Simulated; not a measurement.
One change: `O[C]1([InH2])CC1` becomes `BC1(O)CC1`.

PBE0-D4/def2-TZVP geometries, multiplicity 1. Each molecule was computed in one conformer, which needn't be the lowest.

Elements past krypton have def2 core potentials.

```csv
property,`O[C]1([InH2])CC1`
HOMO–LUMO gap (PBE/def2-TZVPP) / eV,3.31
HOMO–LUMO gap (B3LYP/def2-TZVPP) / eV,4.96
HOMO energy (PBE0/def2-TZVPP) / eV,-7.03
HOMO energy (PBE/def2-TZVPP) / eV,-5.60
HOMO energy (B3LYP/def2-TZVPP) / eV,-6.81
HOMO–LUMO gap (PBE0/def2-TZVPP) / eV,5.47
```

Q: Give the same properties after the change, and the shifts. (Best estimate.)

A: the program gave:
| property | `BC1(O)CC1` | shift |
| --- | --- | --- |
| HOMO–LUMO gap (PBE/def2-TZVPP) / eV | 5.72 | 2.41 |
| HOMO–LUMO gap (B3LYP/def2-TZVPP) / eV | 7.39 | 2.43 |
| HOMO energy (PBE0/def2-TZVPP) / eV | -7.33 | -0.30 |
| HOMO energy (PBE/def2-TZVPP) / eV | -6.12 | -0.52 |
| HOMO energy (B3LYP/def2-TZVPP) / eV | -7.11 | -0.30 |
| HOMO–LUMO gap (PBE0/def2-TZVPP) / eV | 7.87 | 2.40 |

With PBE0 the HOMO falls by 0.30 eV and the LUMO rises by 2.09 eV, so the gap widens by about 2.39 eV. PBE moves the HOMO by -0.52 eV and ωB97M-V by -0.32 eV.

Positive LUMOs are unbound, so they and the gaps depend on the basis.

B3LYP here is the variant with VWN-RPA as its local correlation; programs differ in this.

Wall-clock times of runs on species here (12 atoms): PBE0-D4/def2-TZVPP single point (2 runs), 2.5 to 3 s each; B97M-V/def2-TZVPP single point, 8 s; PBE0-D4/def2-TZVP relaxation (2 runs), 39 to 40 s each; PBE0-D4/def2-TZVP vibrational analysis, 2.9 min. They ran on 4 threads of Arm Neoverse V1 or Intel Xeon at 2.8 GHz. The hosts were shared with other jobs. The program was a development build.
